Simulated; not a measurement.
Relative stability

Two relaxed structures of C2H4SSi, closed shell (PBE0-D4/def2-TZVP; forces vanish, vibrations not checked).

A:

| atom | x (Å) | y (Å) | z (Å) |
| --- | --- | --- | --- |
| C1 | 0.0436 | 1.4347 | -0.4218 |
| S2 | 0.8280 | 0.3562 | 0.8166 |
| C3 | 0.0851 | -1.0584 | 0.7421 |
| Si4 | -0.7792 | -2.5231 | 0.9412 |
| H5 | 0.1640 | 0.9927 | -1.4093 |
| H6 | -1.0122 | 1.5457 | -0.1806 |
| H7 | 0.5462 | 2.4022 | -0.3777 |
| H8 | 0.1244 | -3.1500 | -0.1105 |

B:

```
8
angstrom
C -0.2897 -2.2069 0.5707
S 1.0007 0.3192 1.0998
C 0.2396 -1.1451 0.7785
Si 0.0003 1.4446 -0.4416
H 0.3066 0.8609 -1.7682
H -1.4611 1.4376 -0.1992
H 0.5526 2.8164 -0.3234
H -0.7563 -3.1457 0.3884
```

Program: an electronic-structure code. Basis: def2-TZVPP. Cores are frozen in the correlated methods. B3LYP uses VWN-RPA correlation.

(1) Which structure is lower at CCSD(T), and by how much? (To be estimated.)

The T1 diagnostic stays at or below 0.029. The T1 diagnostic is large here, which may signal multireference character or strong orbital relaxation, so CCSD(T) is less sure. The restricted Hartree–Fock reference is unstable towards an unrestricted one at one or more of these structures.

Results:

(1) By the calculation: B, by 1.399 eV (electronic energy, against the other). By their contacts, A is C₂H₄SSi ([CH3][S][C][SiH]) and B is C₂H₄SSi (C#CS[SiH3]).

All methods give the same order:

```json
{"method": "PBE-D4", "E(B) − E(A) (eV)": "-0.947"}
{"method": "r2SCAN-D4", "E(B) − E(A) (eV)": "-1.125"}
{"method": "PBE0-D4", "E(B) − E(A) (eV)": "-1.172"}
{"method": "B3LYP-D4", "E(B) − E(A) (eV)": "-1.228"}
{"method": "wB97M-V", "E(B) − E(A) (eV)": "-1.329"}
{"method": "HF", "E(B) − E(A) (eV)": "-1.788"}
{"method": "MP2", "E(B) − E(A) (eV)": "-1.728"}
{"method": "CCSD", "E(B) − E(A) (eV)": "-1.496"}
{"method": "CCSD(T)", "E(B) − E(A) (eV)": "-1.399"}
```

Labels in which every atom is bracketed show which atoms are joined, not bond orders.

For scale, one of the runs: CCSD(T)/def2-TZVPP, 202 basis functions, launched by `dft run in.yaml --threads 2 --pin off --events-out ev --progress --plain --max-ram 4352MiB`. Hardware: 2 CPU threads of an Arm Neoverse V1, shared host. Wall time 98 s; peak host memory 2.4 GiB.
